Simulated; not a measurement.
All-electron atom: the protactinium ion Pa3+ in [Rn] 5f2.

Method: scalar-relativistic Kohn-Sham, r2SCAN, spin-polarised, spherical densities, finite nucleus; open shells are filled with parallel spins first (spin-orbit coupling, left out, can overturn this in heavy ions); meta-GGA in the generalised Kohn-Sham scheme; Fermi nuclear charge, rms radius 5.6995 fm; computed with a radial shooting solver on a logarithmic mesh with Libxc functionals.

Energy parts (hartree):
| part | energy |
|---|---|
| total | -27192.5217 |
| kinetic | 31800.7001 |
| electron-nucleus | -68602.8257 |
| Hartree | 10072.0328 |
| exchange-correlation | -462.4289 |

Orbitals (lengths in bohr, moments of r in powers of bohr; r(90%) holds 90 % of the orbital's charge):
| orbital | occ. | eigenvalue (hartree) | r(90%) | <r> |
|---|---|---|---|---|
| 1s up | 1 | -4154.128 | 0.0257 | 0.01388 |
| 1s down | 1 | -4154.128 | 0.0257 | 0.01388 |
| 2s up | 1 | -775.4870 | 0.0910 | 0.05826 |
| 2s down | 1 | -775.4873 | 0.0910 | 0.05826 |
| 2p up | 3 | -647.0643 | 0.0885 | 0.05413 |
| 2p down | 3 | -647.0645 | 0.0885 | 0.05413 |
| 3s up | 1 | -196.1907 | 0.221 | 0.1502 |
| 3s down | 1 | -196.1823 | 0.221 | 0.1502 |
| 3p up | 3 | -160.3031 | 0.231 | 0.1542 |
| 3p down | 3 | -160.2944 | 0.231 | 0.1542 |
| 3d up | 5 | -128.4786 | 0.217 | 0.1403 |
| 3d down | 5 | -128.4722 | 0.217 | 0.1403 |
| 4s up | 1 | -50.53731 | 0.466 | 0.3258 |
| 4s down | 1 | -50.53305 | 0.466 | 0.3259 |
| 4p up | 3 | -38.76392 | 0.506 | 0.3502 |
| 4p down | 3 | -38.76097 | 0.506 | 0.3502 |
| 4d up | 5 | -26.64454 | 0.538 | 0.3640 |
| 4d down | 5 | -26.64106 | 0.538 | 0.3641 |
| 4f up | 7 | -13.75518 | 0.562 | 0.3624 |
| 4f down | 7 | -13.74800 | 0.562 | 0.3623 |
| 5s up | 1 | -11.80435 | 0.966 | 0.6845 |
| 5s down | 1 | -11.77915 | 0.965 | 0.6836 |
| 5p up | 3 | -8.20643 | 1.09 | 0.7695 |
| 5p down | 3 | -8.16950 | 1.09 | 0.7681 |
| 5d up | 5 | -4.32293 | 1.32 | 0.9081 |
| 5d down | 5 | -4.27266 | 1.32 | 0.9061 |
| 5f up | 2 | -0.89594 | 2.36 | 1.475 |
| 5f down | 0 | -0.83709 | 2.38 | 1.482 |
| 6s up | 1 | -2.55041 | 2.14 | 1.508 |
| 6s down | 1 | -2.49956 | 2.16 | 1.517 |
| 6p up | 3 | -1.66482 | 2.59 | 1.815 |
| 6p down | 3 | -1.62565 | 2.61 | 1.829 |
| 6d up | 0 | -0.79527 | 3.74 | 2.554 |
| 6d down | 0 | -0.75624 | 3.75 | 2.548 |
| 7s up | 0 | -0.75407 | 4.73 | 3.352 |
| 7s down | 0 | -0.71096 | 4.83 | 3.374 |
| 7p up | 0 | -0.54582 | 5.88 | 4.182 |

The highest occupied level is 5f up at -24.380 eV. Summed over all electrons, <r^2> = 52.24 bohr^2, which gives a Langevin (diamagnetic) susceptibility term of -41.4 x 10^-6 cm^3/mol. Spin moment in Bohr magnetons: 2. For comparison, the ionisation energy in NIST's Atomic Spectra Database is 30.9 eV (semi-empirical). In exact Kohn-Sham theory the highest level is minus the ionisation energy, but local and semilocal functionals leave it too shallow, through self-interaction and a potential that decays too fast; potentials with the right tail come closer. The spin density at the nucleus is -2.21 e/bohr^3 (1s 0.04, 2s -0.16, 3s -5.34, 4s 6.68, 5s -25.45, 6s 22.01). The electron density at the nucleus is 6.295e+06 e/bohr^3 (large components only). The density falls to 0.001 e/bohr^3 at r = 3.62 bohr.

Timing: the run behind this took 0.42 s of wall time on one thread (processor not recorded).
